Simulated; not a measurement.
```yaml
crystal:
  periodic: [false, false, false]
  atoms:
    - {symbol: Ti, position_ang: [1.078290, 0.018304, 1.084624]}
    - {symbol: F, position_ang: [0.897325, -0.145535, 2.824405]}
    - {symbol: F, position_ang: [2.816155, 0.208400, 0.911095]}
    - {symbol: O, position_ang: [-1.028737, -0.123502, 0.871506]}
    - {symbol: C, position_ang: [-1.870356, 0.765012, 0.555756]}
    - {symbol: C, position_ang: [-1.583995, 2.138389, 0.363876]}
    - {symbol: C, position_ang: [-0.307881, 2.645098, 0.617977]}
    - {symbol: O, position_ang: [0.715738, 1.951327, 0.959685]}
    - {symbol: H, position_ang: [-2.930834, 0.431685, 0.441297]}
    - {symbol: H, position_ang: [-2.393820, 2.827381, 0.090560]}
    - {symbol: H, position_ang: [-0.136171, 3.742688, 0.544703]}
    - {symbol: O, position_ang: [0.988041, -1.922434, 0.754174]}
    - {symbol: C, position_ang: [0.663997, -2.638997, -0.259417]}
    - {symbol: C, position_ang: [0.409207, -2.158256, -1.545421]}
    - {symbol: C, position_ang: [0.579809, -0.786865, -1.853898]}
    - {symbol: O, position_ang: [0.875700, 0.120853, -1.025663]}
    - {symbol: H, position_ang: [0.608573, -3.734670, -0.069696]}
    - {symbol: H, position_ang: [0.152389, -2.865343, -2.344991]}
    - {symbol: H, position_ang: [0.466570, -0.473516, -2.920570]}
basis:
  gaussian: {orbitals: def2-TZVP}
magnetization: {spin_polarized: true, initial_magnetization: 2}
hamiltonian: {xc: pbe0, dispersion: d4}
scf: {omitted_lower_state_checks: [starts]}
output: {orbitals: {seedname: orbitals}}
```

```sh
$ dft run in.yaml --threads 4 --pin off --events-out ev --progress --plain --max-ram 6963MiB
```

(1) Does this run fit into the memory that it is given?

## Answers

(1) No. It has 453 basis functions, and the program plans for 6.96 GiB where 6.79 GiB are given.

Time and hardware: the PBE0-D4/def2-TZVP single point behind this (19 atoms in its input) lasted 10 s of wall time on 4 threads of Arm Neoverse V1. The host was shared, and the program was a development build.
